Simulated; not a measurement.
Gas-phase electronic energies from the program, PBE0-D4/def2-TZVP geometries. CBS: MP2 limit from def2 TZ/QZ plus the TZ coupled-cluster correction, frozen cores. Functionals use def2-TZVPP. One conformer a species, not always the lowest. Close contacts that the SMILES don't draw, and that count in the energies: Al···S 2.63 Å in `C[SiH](S)[AlH][OH]`.

Reaction (formal exchange of groups at the Si–C bond): `C[SiH](S)CO` + `[OH][AlH][C]#CS` → `C[SiH](S)[AlH][OH]` + `OCC#CS`

`C[SiH](S)CO`:

```xyz
13

C    -0.851   -1.006    1.342
Si   -0.010   -0.584   -0.267
S    -1.408   -0.001   -1.801
C     1.208    0.847   -0.083
O     1.682    1.310   -1.333
H    -1.558   -1.827    1.204
H    -1.398   -0.147    1.736
H    -0.113   -1.311    2.089
H     0.659   -1.766   -0.868
H    -1.968    0.980   -1.071
H     0.744    1.659    0.500
H     2.079    0.516    0.492
H     0.933    1.330   -1.941
```

`[OH][AlH][C]#CS`:

```xyz
8

O     1.039   -1.433    1.970
Al    0.262    0.033    1.633
C    -0.243    0.441   -0.149
C    -0.570    0.711   -1.293
S    -1.070    1.206   -2.810
H     1.243   -2.084    1.301
H    -0.010    1.007    2.834
H    -0.651    0.119   -3.487
```

`C[SiH](S)[AlH][OH]`:

Z-matrix (Å, degrees):
```
C
Si 1 1.872
H 1 1.094 2 109.4
H 1 1.092 2 111.1 3 118.9
H 1 1.092 2 111.1 3 -119.6
S 2 2.267 1 109.1 3 176.8
Al 2 2.383 1 130.5 3 -105.3
H 2 1.489 1 110.1 3 68.0
H 6 1.345 2 94.6 1 46.3
O 7 1.703 2 117.1 1 163.3
H 7 1.588 2 120.1 1 -14.7
H 10 0.955 7 122.7 2 161.4
```

`OCC#CS`:

Cartesian coordinates in Å:
```
O -0.186 -2.127 0.081
C -0.108 -0.969 0.886
C 0.052 0.266 0.138
C 0.204 1.278 -0.503
S 0.544 2.677 -1.360
H 0.532 -2.094 -0.557
H -1.037 -0.935 1.461
H 0.713 -1.043 1.613
H -0.714 2.946 -1.757
```

```tsv
level	ΔE (kcal/mol)
r2SCAN-D4	19.5
ωB97X-V	20.3
```

Q: What does CCSD(T)/CBS give? (Best estimate.)

A: Computed: +21.7 kcal/mol. The listed levels differ from it by -2.2, -1.4 kcal/mol.

Largest T1 diagnostic among the species: 0.014.

From PBE to PBE0 (25 % exact exchange), in def2-TZVPP and without D4, ΔE moves by +1.0 kcal/mol. In def2-TZVPP, CCSD(T) changes the Hartree–Fock value by −3.3 kcal/mol (the triples alone add −0.5 kcal/mol) and MP2 changes it by −2.0 kcal/mol.

CCSD(T)/CBS has its own doubt, a few kJ/mol and more with outer-core shells, so smaller differences from it don't rank the levels.

Wall times of runs on species here (8 to 13 atoms): PBE0-D4/def2-TZVPP single point (4 runs), 3.8 to 4.3 s each on 2 to 4 threads; r2SCAN-D4/def2-TZVPP single point (4 runs), 6.5 to 7 s each on 2 to 4 threads; wB97X-V/def2-TZVPP single point (4 runs), 11 s each on 2 to 4 threads; PBE0-D4/def2-TZVP relaxation (4 runs), 36 to 50 s each on 2 to 4 threads; PBE0-D4/def2-TZVP vibrational analysis (2 runs), 2.7 to 2.9 min each on 2 threads; CCSD(T)/def2-TZVPP single point (4 runs), 1.8 to 4.8 min each on 2 to 4 threads. They ran on Arm Neoverse V1 or Arm Neoverse V2. The hosts were shared, so the times are rough. The program was a development build.
